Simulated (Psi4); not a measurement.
C$_{3}$H$_{10}$Si, charge -1, doublet, at the geometry of the source list (a state made from the parent by changing its charge; the spin is typed, not shown lowest) (a gas-phase anion, which may not be bound at this level). Base run: MP2/6-31G in Psi4.

Psi4 was given this input:
```
memory 2 GB

molecule {
-1 2
  Si    0.06090000    0.22490000    0.46560000
  C    -0.93200000    1.38420000   -0.67160000
  C     1.76960000   -0.11080000   -0.30300000
  C    -0.87690000   -1.41820000    0.67490000
  H     0.23360000    0.86220000    1.78490000
  H    -1.08030000    0.94810000   -1.65580000
  H    -1.91320000    1.59710000   -0.25810000
  H    -0.42270000    2.33340000   -0.80880000
  H     2.36230000   -0.76890000    0.32530000
  H     1.68360000   -0.58130000   -1.27870000
  H     2.33130000    0.80940000   -0.43310000
  H    -1.02380000   -1.91880000   -0.27830000
  H    -1.85700000   -1.25970000    1.11460000
  H    -0.33550000   -2.10170000    1.32220000
}

set basis 6-31g
set reference uhf

energy('mp2')
print_variables()
```

Each row names what was changed in the base input (with any setting that the change needs).

```json
[
 {"change": "base", "ΔE vs base (kcal/mol)": "0.000", "SCF-reference <S^2>": "0.756", "SCF cycles": "29", "outcome": "converged"},
 {"change": "charge = 0; multiplicity = 1", "ΔE vs base (kcal/mol)": "(withheld)", "SCF-reference <S^2>": "0.000", "SCF cycles": "9", "outcome": "converged"},
 {"change": "charge = 1; multiplicity = 2", "ΔE vs base (kcal/mol)": "141.7", "SCF-reference <S^2>": "0.768", "SCF cycles": "22", "outcome": "converged"},
 {"change": "charge = -1; multiplicity = 6", "ΔE vs base (kcal/mol)": "-", "SCF-reference <S^2>": "-", "SCF cycles": "-", "outcome": "not converged"},
 {"change": "charge = 0; multiplicity = 3", "ΔE vs base (kcal/mol)": "119.1", "SCF-reference <S^2>": "2.017", "SCF cycles": "71", "outcome": "converged"},
 {"change": "charge = -2; multiplicity = 1", "ΔE vs base (kcal/mol)": "230.4", "SCF-reference <S^2>": "0.000", "SCF cycles": "26", "outcome": "converged"},
 {"change": "charge = -1; multiplicity = 4", "ΔE vs base (kcal/mol)": "210.3", "SCF-reference <S^2>": "3.756", "SCF cycles": "22", "outcome": "converged"}
]
```

Problem. Fill in the missing entries.

Solution. 
- charge = 0; multiplicity = 1, ΔE vs base (kcal/mol): -109.4

Open shells are given as the SCF converged; they aren't shown to be the lowest states, and a large step between rows can be another state.

All states are at the same geometry, so the differences are vertical. Another spin state of an ion may lie lower. Anions depend strongly on diffuse functions, and one that lies above the neutral species isn't bound at this level. A row whose <S^2> is well above S(S+1) is a mixture of spin states.
